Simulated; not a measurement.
`C[N](C)[Zn][NH2]` + HCl → `C[N](C)[Zn][Cl]` + NH₃  (ligand exchange at a Zn–N bond)

Program: an electronic-structure code. Geometries: PBE0-D4/def2-TZVP. ΔE: electronic, gas phase. CCSD(T)/CBS adds triple-zeta CCSD(T) − MP2 to the extrapolated MP2 energy (def2 sets, frozen cores). This one scheme is used for every species. Functionals use def2-TZVPP. Scalar relativity is left out up to krypton. One conformer a species, not always the lowest.

Problem. Is it downhill or uphill in electronic energy at CCSD(T)/CBS, and by how much? (An estimate is asked.)

Solution. The program gave: Downhill: ΔE = -29.0 kcal/mol.

Problem. What do these levels give: r2SCAN0-D4, CAM-B3LYP-D4, BHLYP, MP2/def2-SVP, CCSD/def2-SVP, HF/CBS(def2)? (Estimate.)

Solution. The calculation gave: r2SCAN0-D4 -30.1, CAM-B3LYP-D4 -28.0, BHLYP -31.1, MP2/def2-SVP -29.0, CCSD/def2-SVP -29.7, HF/CBS(def2) -35.9 kcal/mol.

Problem. What do rigid-rotor, harmonic-oscillator terms from PBE0-D4/def2-TZVP frequencies (298.15 K, 1 bar) make of the CCSD(T)/CBS value? (An estimate is asked.)

Solution. Computed: ΔZPE = +2.4 kcal/mol, ΔH = -26.6 kcal/mol, ΔS = 1 J/(mol·K), ΔG = -26.6 kcal/mol.

Largest T1 diagnostic among the species: 0.015.

Leaving LDA and LC-ωPBE aside and taking each functional with its dispersion term where it has one, the values, not all of them listed here, spread over 4.8 kcal/mol, from BHLYP-D4 to BLYP-D4. LDA lies +2.3 kcal/mol from PBE without D4. From r2SCAN to r2SCAN0 (25 % exact exchange), in def2-TZVPP and without D4, ΔE moves by −1.7 kcal/mol.

Wall times of runs on species here (2 to 13 atoms): CCSD(T)/def2-SVP single point (2 runs), 0.1 to 0.51 s each on 2 threads; PBE0-D4/def2-TZVP vibrational analysis (4 runs), 1.5 s to 5.4 min each on 2 to 8 threads. They ran on various AMD EPYC and Arm Neoverse processors (where recorded). Some hosts were shared with other jobs. The program was a development build.
